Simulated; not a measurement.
Species: Bk XL. Configuration: [Kr] 4d10 4f12.

Method: scalar-relativistic Kohn-Sham, LDA (Slater exchange, VWN5 correlation), spin-polarised, spherical densities, finite nucleus; open shells are filled with parallel spins first (spin-orbit coupling, left out, can overturn this in heavy ions); Fermi nuclear charge, rms radius 5.82 fm (estimated from 0.836 A^(1/3) + 0.57 fm); computed with a radial shooting solver on a logarithmic mesh with Libxc functionals.

Energy parts (eV):
part                       energy
total                  -849563.08
kinetic                1025115.89
electron-nucleus      -2089618.22
Hartree                 227129.48
exchange-correlation    -12190.22

Orbitals (lengths in bohr, moments of r in powers of bohr; r(max) is where P^2 peaks; r(90%) holds 90 % of the orbital's charge):
| orbital | occ. | eigenvalue (eV) | r(max) | <r> | <1/r> | r(90%) |
|---|---|---|---|---|---|---|
| 1s up | 1 | -133380.8 | 0.007367 | 0.01261 | 135.1 | 0.0235 |
| 1s down | 1 | -133380.8 | 0.007367 | 0.01261 | 135.1 | 0.0235 |
| 2s up | 1 | -26589.85 | 0.04446 | 0.05286 | 31.92 | 0.0828 |
| 2s down | 1 | -26589.67 | 0.04446 | 0.05286 | 31.92 | 0.0828 |
| 2p up | 3 | -21936.96 | 0.03857 | 0.04998 | 25.86 | 0.0819 |
| 2p down | 3 | -21936.79 | 0.03857 | 0.04998 | 25.86 | 0.0819 |
| 3s up | 1 | -7835.166 | 0.1261 | 0.1363 | 11.73 | 0.200 |
| 3s down | 1 | -7832.306 | 0.1261 | 0.1362 | 11.74 | 0.200 |
| 3p up | 3 | -6556.919 | 0.1301 | 0.1415 | 10.05 | 0.212 |
| 3p down | 3 | -6553.866 | 0.1301 | 0.1415 | 10.05 | 0.212 |
| 3d up | 5 | -5538.588 | 0.1065 | 0.1290 | 9.266 | 0.199 |
| 3d down | 5 | -5536.141 | 0.1065 | 0.1289 | 9.269 | 0.199 |
| 4s up | 1 | -2998.027 | 0.2777 | 0.2889 | 5.239 | 0.412 |
| 4s down | 1 | -2993.974 | 0.2777 | 0.2890 | 5.236 | 0.412 |
| 4p up | 3 | -2570.017 | 0.2980 | 0.3109 | 4.577 | 0.447 |
| 4p down | 3 | -2566.265 | 0.2981 | 0.3110 | 4.574 | 0.447 |
| 4d up | 5 | -2176.475 | 0.2984 | 0.3172 | 4.175 | 0.465 |
| 4d down | 5 | -2172.791 | 0.2984 | 0.3174 | 4.172 | 0.465 |
| 4f up | 7 | -1781.961 | 0.2520 | 0.3008 | 3.877 | 0.455 |
| 4f down | 5 | -1777.745 | 0.2522 | 0.3010 | 3.874 | 0.456 |

The highest occupied level is 4f down at -1777.7 eV. For comparison, the ionisation energy in NIST's Atomic Spectra Database is 1720 eV (theoretical). In exact Kohn-Sham theory the highest level is minus the ionisation energy, but local and semilocal functionals leave it too shallow, through self-interaction and a potential that decays too fast; potentials with the right tail come closer.

Timing: the calculation behind this took 0.21 s on one thread (processor not recorded).
